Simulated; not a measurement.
All-electron atom: the thorium ion Th47+ in [Kr] 4d7 (the NIST ground configuration).

All-electron calculation, scalar-relativistic Kohn-Sham, BLYP, spin-polarised, spherical densities, finite nucleus; open shells are filled with parallel spins first (spin-orbit coupling, left out, can overturn this in heavy ions); Fermi nuclear charge, rms radius 5.7848 fm. Program: a radial shooting solver on a logarithmic mesh with Libxc functionals.

Energy parts (eV):
total: -678630.82
kinetic: 796654.89
electron-nucleus: -1610959.12
Hartree: 145541.04
exchange-correlation: -9867.63

Orbitals (lengths in bohr, moments of r in powers of bohr):
orbital  occ.  eigenvalue (eV)  <1/r>      <r>
1s up       1        -112166.0  117.9  0.01410
1s down     1        -112165.9  117.9  0.01410
2s up       1        -22634.59  27.79  0.05922
2s down     1        -22630.38  27.79  0.05922
2p up       3        -19321.79  23.49  0.05485
2p down     3        -19318.20  23.49  0.05485
3s up       1        -7309.838  10.35   0.1516
3s down     1        -7307.745  10.36   0.1516
3p up       3        -6379.646  9.145   0.1548
3p down     3        -6377.326  9.146   0.1548
3d up       5        -5559.448  8.500   0.1403
3d down     5        -5555.930  8.499   0.1403
4s up       1        -3252.182  4.886   0.3089
4s down     1        -3242.515  4.885   0.3090
4p up       3        -2916.676  4.419   0.3239
4p down     3        -2907.187  4.416   0.3240
4d up       5        -2592.967  4.107   0.3232
4d down     2        -2583.434  4.106   0.3233

The highest occupied level is 4d down at -2583.4 eV. The electron density at the nucleus is 5.729e+06 e/bohr^3 (large components only). Spin moment in Bohr magnetons: 3.

The run behind this took 0.2 s on one thread (processor not recorded).
